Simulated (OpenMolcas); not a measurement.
Lines of Tm3+: computed and rescaled rates

- Program: OpenMolcas 26.06
- Method: CASSCF
- Basis: ANO-RCC-VQZP [9s8p6d4f3g2h]
- Scalar Hamiltonian: X2C, point nucleus
- Active space: 12 electrons in 7 orbitals (4f)
- State averaging: 2S+1 = 3 even, 21 roots; 2S+1 = 1 even, 27 roots kept (CI in the orbitals of an earlier block)
- Spin-orbit coupling: RASSI with atomic mean-field integrals over the reference wave functions, term energies averaged over their components

Rates come from the transition moments of the reference wave functions (E1 and E2 in the length form). At fixed line strength A goes as λ^-3 for E1 and M1 and as λ^-5 for E2, so a rate at the computed wavelength can be rescaled to the measured one. Measured vacuum wavelengths follow from level energies in the list in Tchang-Brillet, Wyart, Meftah and Ait Mammar, Atoms 6, 52 (2018). Branching counts decays inside the model space alone, at computed energies, and the table is only a selection of the E2 and M1 lines, drawn from those between levels with measured partners.

```tsv
Upper	Lower	Type	λ computed (nm)	λ measured (nm)	Miss in energy %	A computed (s-1)	A rescaled (s-1)	Branching %
4f¹² ³F₂	4f¹² ³F₃	M1	7344	14720	+100.5	7.78e-02	9.66e-03	99.0
4f¹² ³F₃	4f¹² ³H₄ [59 %]	M1	3318	5367	+61.8	2.45e-01		2.0
4f¹² ³H₄ [59 %]	4f¹² ³H₅	M1	2001	2309	+15.4	2.38e+00	1.55e+00	38.1
4f¹² ¹G₄ [58 %]	4f¹² ³F₃	M1	1773	1478	-16.6	4.63e-01		1.4
4f¹² ³H₅	4f¹² ³H₆	M1	1201	1217	+1.3	1.53e+01	1.47e+01	99.9
4f¹² ¹G₄ [58 %]	4f¹² ³H₄ [59 %]	M1	1156	1159	+0.3	6.38e+00		19.7
4f¹² ¹G₄ [58 %]	4f¹² ³H₅	M1	732.6	771.8	+5.4	2.41e+01		74.6
4f¹² ³P₂ [72 %]	4f¹² ³F₃	M1	332.3	414.6	+24.8	1.63e+01		50.0
4f¹² ³P₂ [72 %]	4f¹² ³H₄ [59 %]	E2	302	384.8	+27.4	2.63e-01	7.83e-02	0.8
4f¹² ¹I₆	4f¹² ³H₅	M1	301.7	368.8	+22.3	5.22e+00		26.8
4f¹² ¹I₆	4f¹² ³H₆	M1	241.1	283.1	+17.4	1.42e+01		73.0
```

Spin-changing lines and M1 lines between different terms are not rescaled, since their strength hangs on the term gaps too.

The largest correction is for 4f¹² ³F₂ → 4f¹² ³F₃ (M1): 7.78e-02 × (7344 / 14720)^3 = 9.66e-03 s-1, a factor of 0.124.

The computed rate and branching of 4f¹² ³H₅ → 4f¹² ³H₆ give the upper level a radiative lifetime of 0.999 / 1.53e+01 s-1 = 6.53e-02 s, counting decays inside the model space alone. The rescaled rate gives about 6.8e-02 s.

A closer look at single computed levels and their measured partners. Energies are in cm⁻¹, and the miss is computed minus measured.

```tsv
Level	Measured	Computed	Miss	Term weight %	Paired by	Pair
4f¹² ³H₄	12547	13326	+779	59	name (listed term from a fit)	firm
4f¹² ³F₃	14410	16340	+1930	100	name (listed term from a fit)	firm
4f¹² ³F₂	15090	17701	+2611	85	name (listed term from a fit)	firm
4f¹² ³P₂	38532	46434	+7902	72	name (listed term from a fit)	firm
```

"Name" means that the configuration has one term of that name, and list and calculation one level of it with that J. These measured values were read from a digital text, not a scan. The pairing is firm, so the calculation misses by these amounts.

These are rates of the free ion; in crystals, glasses and complexes forced electric-dipole and non-radiative decay shorten such lifetimes by orders of magnitude. No measured rate stands beside these. Rescaling mends the energy factor alone: line strengths can still be far off where a level mixes with configurations outside the active space, and weak or spin-changing lines hang on small mixing coefficients that depend on the term gaps too, so rescaling need not improve them.

Terms from blocks run as CI alone lack orbitals of their own. Measured partners are found by configuration, term and J, whatever the size of the miss. A level has none where the measured list used here lacks it or the names do not pair, as when under 55 % of the level is one term. A level without a partner can miss by more than the paired ones, and the real levels can be mixed otherwise than the computed ones. Only configurations of the active space appear.

The term weight is that of the spin-free term in the level, not the purity of its configuration. A share in square brackets marks a mixed level and gives the weight of the term that names it.

Cost: the OpenMolcas run behind this took 44 s on one thread (processor not recorded). Command: `OMP_NUM_THREADS=1 MOLCAS_MEM=2252 MOLCAS_PROJECT=a pymolcas a.inp > a.log`.
